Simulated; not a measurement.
Ideal-gas functions of `[CH3][Al]1[BH][NH]1` at 400 K and 1 bar, from a frequency run at PBE0-D4/def2-TZVP.

Molar mass 68.85 g/mol, point group Cs (symmetry number 1), electronic degeneracy 1, moments of inertia 20.881, 142.355, 160.101 u Å². Harmonic wavenumbers (cm⁻¹, unscaled): 53, 153, 154, 512, 578, 611, 651, 679, 767, 854, 895, 1087, 1211, 1274, 1436, 1443, 2640, 3043, 3123, 3142, 3523.

Use S(trans) = R[1.5 ln M + 2.5 ln T − 1.1517]; rotational temperatures θ = 24.2544 K / I; S(rot) = R[ln(√π/σ · √(T³/θAθBθC)) + 1.5]; for each mode x = 1.438777 ν̃/T, S = R[x/(eˣ − 1) − ln(1 − e⁻ˣ)] and H = RT x/(eˣ − 1); 1 cm⁻¹ = 0.0119627 kJ/mol; R = 8.31446 J/(mol·K).

Problem. By hand: the entropy, in J/(mol·K).

Solution. Translation 167.7. Rotation: θ = 1.1616, 0.1704, 0.1515 K, giving 106.5. Vibration, mode by mode: 22.11, 13.38, 13.33, 4.32, 3.58, 3.26, 2.91, 2.69, 2.10, 1.64, 1.45, 0.83, 0.58, 0.48, 0.29, 0.29, 0.01, 0.00, 0.00, 0.00, 0.00, in all 73.3. Electronic 0.0. Sum 347.5 J/(mol·K).

Problem. By hand: H − E and G − E in kJ/mol, counted from the electronic energy.

Solution. Zero-point energy ½ × 27829 × 0.0119627 = 166.5; thermal vibration 15.0; translation, rotation and pV give 4 RT = 13.3. H − E = 194.8 kJ/mol, and G − E = 194.8 − 400 × 347.5/1000 = 55.8 kJ/mol.

Vibration gives 21 % of the entropy, 22.1 J/(mol·K) of it from the mode under 150 cm⁻¹: soft modes count most, and the harmonic formula is weakest for them.

Wall-clock times of runs on this molecule (9 atoms): PBE0-D4/def2-TZVP relaxation, 22 s; PBE0-D4/def2-TZVP vibrational analysis, 91 s. They ran on 2 threads of Arm Neoverse V2. The hosts were shared with other jobs. The program was a development build.
